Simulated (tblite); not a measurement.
Species: C4H7NS2Si.
Geometry (GFN2-xTB, Å), atoms numbered from 1 in this order:
```xyz
15
C4H7NS2Si angstrom
C     -2.7452   -0.1658    0.2599
Si    -0.9523    0.0261    0.8192
S      0.0545    1.6960   -0.1025
C      1.2785    0.7193   -1.0471
C      1.6976   -0.5463   -0.3159
C      2.3529   -0.2632    0.9333
N      2.8310   -0.0413    1.9474
S      0.2310   -1.6031    0.0337
H     -3.3328    0.6811    0.5981
H     -3.1810   -1.0659    0.6808
H     -2.8320   -0.2240   -0.8228
H     -0.7339    0.1067    2.2556
H      2.1357    1.3748   -1.2046
H      0.8347    0.4641   -2.0099
H      2.3571   -1.1505   -0.9470
```

Computed with GFN2-xTB (tblite): harmonic, unscaled wavenumbers at the GFN2-xTB geometry, gas phase. This tight-binding method is rough: wavenumbers can miss measured ones by several per cent, in bad cases by 10 to 20. Modes of hydrogen on silicon can be 10 to 20 % off. One conformer, not necessarily the lowest.

Harmonic wavenumbers (cm⁻¹): 45.8, 86.0, 98.9, 127.4, 146.6, 190.9, 240.8, 262.3, 365.5, 460.6, 494.5, 512.1, 586.7, 605.2, 629.5, 658.5, 738.4, 779.5, 821.2, 830.7, 851.5, 956.5, 1045.4, 1101.7, 1140.8, 1203.1, 1255.8, 1362.7, 1434.4, 1453.3, 1463.0, 2323.7, 2401.0, 2937.1, 2983.2, 2994.4, 3022.4, 3052.9, 3056.6.

A = 1771, B = 1069, C = 881.5 MHz; mass 160.979 u (most abundant isotopes); point group C1, symmetry number 1.

Problem. Zero-point energy?

Solution. Half the sum of the wavenumbers: 22360 cm⁻¹ = 63.93 kcal/mol.

Problem. Entropy at 400 K, 1 bar (ideal gas, RRHO, classical rotation)?

Solution. Translation 42.62, rotation 30.52, vibration 39.72: S = 112.9 cal/(mol K).

Problem. And Cp and H(400 K) − H(0)?

Solution. Cp = 45.22 cal/(mol K), of which vibrations give 37.28 (their classical limit is 39 R = 77.5); H(400 K) − H(0) = 11.27 kcal/mol without the zero-point energy, 8.09 from vibrations.

Problem. What must be added to the electronic energy to get the Gibbs energy at 400 K and 1 bar?

Solution. ZPE + [H(400 K) − H(0)] − T·S = 63.93 + 11.27 − 45.15 = 30.05 kcal/mol.

Problem. Blend soft modes into free rotors: weight 1/[1 + (100 cm⁻¹/ν̃)⁴] for the oscillator and the rest for a rotor with moment μB/(μ + B), μ = h/(8π²ν), B = 10⁻⁴⁴ kg m². What vibrational entropy results?

Solution. 36.73 cal/(mol K) in place of 39.72, which changes −T·S at 400 K by +1.20 kcal/mol.

Problem. How do the functions run with temperature in this model?

Solution. 
```csv
T (K),S (cal/(mol K)),Cp (cal/(mol K)),H − H(0) (kcal/mol),G − H(0) (kcal/mol),ln q(vib)
100,71.1,19.4,1.34,-5.77,1.78
200,87.5,28.9,3.76,-13.74,4.54
300,100.9,37.8,7.10,-23.18,7.22
500,123.6,51.1,16.09,-45.71,12.31
800,150.4,62.7,33.33,-86.99,19.14
1000,165.0,67.7,46.40,-118.57,23.19
```

q(vib) and H(0) count from the zero-point level.

Problem. Which modes carry the vibrational entropy at 400 K?

Solution. 45.8 cm⁻¹: 5.57; 86.0 cm⁻¹: 4.33; 98.9 cm⁻¹: 4.05; 127.4 cm⁻¹: 3.56; 146.6 cm⁻¹: 3.28; 190.9 cm⁻¹: 2.77 cal/(mol K); the other 33 give 16.16 together.

Hindered rotation and anharmonicity are outside this model. Other conformers, if any are populated, would add a mixing term that is left out. The structure is chiral; the term R ln 2 for an equal mix with its mirror image is left out.

The GFN2-xTB harmonic vibrations run behind this (15 atoms in its input) needed 2.6 s of wall time on one thread of Intel Xeon at 2.5 GHz. The host was shared with other jobs, which can slow a run.
